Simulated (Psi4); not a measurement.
Psi4 was given this input:
```
memory 2 GB

molecule {
0 1
F    -0.09975657    1.52376514   -0.46190637
C    -0.03256263    0.44836562    0.33744074
Cl    1.48967117   -0.40724182    0.03200189
Cl   -1.42170159   -0.60382484    0.01226244
H    -0.06229788    0.78405318    1.38001924
}

set {
  basis def2-svp
  freeze_core true
}

energy('ccsd(t)')
print_variables()
```

Question: Estimate the MP2 correlation energy that CCSD(T)/def2-SVP in Psi4 returns for this input.

Answer: -0.5901 Eh

Question: Predict the number of basis functions from CCSD(T)/def2-SVP.

Answer: 69

Question: Predict the nuclear repulsion energy from CCSD(T)/def2-SVP.

Answer: 210.9919 Eh

Question: Estimate the coupled-cluster correlation energy (without the perturbative part) that CCSD(T)/def2-SVP returns for this input.

Answer: -0.6219 Eh

Question: Give the total energy at the level CCSD(T)/def2-SVP.

Answer: -1057.0990 Eh
